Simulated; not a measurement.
Species: Rf V. Configuration: [Rn] 5f14 (the NIST ground configuration). Method: Dirac Kohn-Sham, BLYP, spin-unpolarised, spherical densities, finite nucleus; Fermi nuclear charge, rms radius 5.95 fm (estimated from 0.836 A^(1/3) + 0.57 fm); computed with a radial shooting solver on a logarithmic mesh with Libxc functionals.

Normalised radial functions P(r) = r R(r) (large component), r in bohr:

```
   r/bohr * 6s1/2, o 5f5/2 (the largest magnitude, 1.14, reaches the edge; | marks zero, & curves that meet)
 0.001343                             o  *
 0.001551                             o  *
 0.001792                             o  *
 0.002069                             o  *
 0.002409                             o   *
 0.002782                             o   *
 0.003213                             o   *
  0.00371                             o   *
 0.004319                             o   *
 0.004988                             o   *
 0.005761                             o  *
 0.006653                             o  *
 0.007746                             o  *
 0.008945                             o *
  0.01033                             o*
  0.01193                             &
  0.01378                            *o
  0.01604                           * o
  0.01853                          *  o
  0.02139                         *   o
  0.02471                        *    o
  0.02876                       *     o
  0.03322                        *    o
  0.03836                         *   |o
  0.04431                          *  |o
  0.05158                             * o
  0.05957                             |  &
  0.06879                             |   o*
  0.07945                             |    o *
  0.09249                             |      o*
   0.1068                             |     *  o
   0.1234                             |  *       o
   0.1425                           * |            o
   0.1659                      *      |             o
   0.1915                   *         |              o
   0.2212                   *         |             o
   0.2555                       *     |          o
    0.295                             |*    o
   0.3435                             o        *
   0.3967                     o       |             *
   0.4581              o              |              *
   0.5291        o                    |         *
   0.6159    o                        *
   0.7113  o               *          |
   0.8215   o    *                    |
   0.9487   * o                       |
    1.104  *      o                   |
    1.276     *       o               |
    1.473           *     o           |
    1.701                *   o        |
    1.981                      *o     |
    2.287                         &   |
    2.642                           & |
    3.051                            &|
    3.552                             &
    4.102                             &
    4.737                             &
```

6s1/2: eigenvalue -115.01 eV, 5 radial nodes at r = 0.0121, 0.0516, 0.134, 0.291, 0.615 bohr, <r> = 1.14 bohr, 90 % of the charge inside 1.62 bohr. 5f5/2: eigenvalue -57.199 eV, 1 radial node at r = 0.341 bohr, <r> = 0.920 bohr, 90 % of the charge inside 1.44 bohr.

Timing: the run behind this needed 0.26 s of wall time on one thread (processor not recorded).
